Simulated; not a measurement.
A nudged elastic band was laid between two geometries of BH3O + CH4O (11 atoms, charge 0, multiplicity 1).

Level of theory: RKS revPBE-D4/6-31G* in the program.

```json
{"movable images": "7", "climbing image": "yes", "spring": "5.0 eV/Å²", "optimiser": "quadratic models (default)", "start path": "through a guess of the saddle point", "force threshold": "0.05 eV/Å", "iteration limit": "60", "end points": "relaxed"}
```

First end point:

```xyz
11
Properties=species:S:1:pos:R:3
B 0.049 -0.077 0.427
O -0.811 -0.969 1.103
H -1.691 -0.959 0.680
H 1.222 -0.203 0.724
H -0.256 0.360 -0.665
O -0.308 1.531 1.466
C 0.847 2.374 1.694
H 1.714 1.785 2.041
H 1.086 2.828 0.722
H 0.598 3.167 2.421
H -0.512 1.046 2.295
```

Last end point:

```xyz
11
Properties=species:S:1:pos:R:3
B 0.277 0.457 0.274
O -0.967 -0.478 1.810
H -1.456 -1.099 1.231
H 1.290 -0.146 0.558
H -0.448 0.098 -0.631
O 0.107 1.775 0.655
C 0.999 2.364 1.607
H 1.862 1.707 1.822
H 1.363 3.327 1.204
H 0.456 2.563 2.552
H -1.543 0.315 1.825
```

Task: What changes between the two ends?

Result: Bonds broken: B1–O2, O6–H11. Bonds formed: B1–O6, O2–H11. BH3O + CH4O becomes CH5BO + H2O.

Task: What energy profile does the band end with?

Result: It converged. The highest image is number 4 of 0 to 8, 0.44 eV above the first end and 0.43 eV above the last; the last end lies 0.01 eV above the first. A vibrational analysis at the climbing image gives one clearly imaginary mode, 1043i cm⁻¹: a first-order saddle point. The orbitals stay closed-shell, which can raise the energy where a bond breaks towards radicals; this wasn't checked here.

```tsv
image	path coordinate (Å)	energy (eV)	B1–O2 (Å)	O6–H11 (Å)	B1–O6 (Å)
0	0.00	0.00	1.41	0.98	1.95
1	0.45	0.00	1.42	0.98	1.94
2	0.91	0.01	1.42	0.99	1.91
3	1.36	0.11	1.47	1.01	1.76
4	1.82	0.44	1.60	1.26	1.58
5	2.44	0.08	1.91	1.94	1.43
6	3.05	0.02	2.14	2.42	1.39
7	3.67	0.02	2.17	2.45	1.39
8	4.29	0.01	2.19	2.49	1.38
```

Task: What is the geometry of the highest image?

Result: 
```xyz
11
Properties=species:S:1:pos:R:3
B 0.162 0.217 0.367
O -0.720 -0.526 1.478
H -1.555 -0.827 1.063
H 1.333 -0.045 0.516
H -0.339 0.112 -0.732
O -0.226 1.598 1.022
C 0.823 2.279 1.745
H 1.325 1.604 2.463
H 1.568 2.651 1.024
H 0.372 3.130 2.281
H -0.801 0.690 1.680
```

Task: What are the harmonic wavenumbers there?

Result: 1043i, 126, 169, 328, 588, 616, 744, 764, 789, 888, 1038, 1063, 1146, 1161, 1185, 1205, 1458, 1473, 1484, 1492, 1815, 2505, 2580, 2972, 3053, 3079, 3640 cm⁻¹.

The band took 16 iterations and about 4 core-minutes.

Run time: 4.4 min on 1 thread of Arm Neoverse V1 (shared host), peak memory 0.12 GiB.
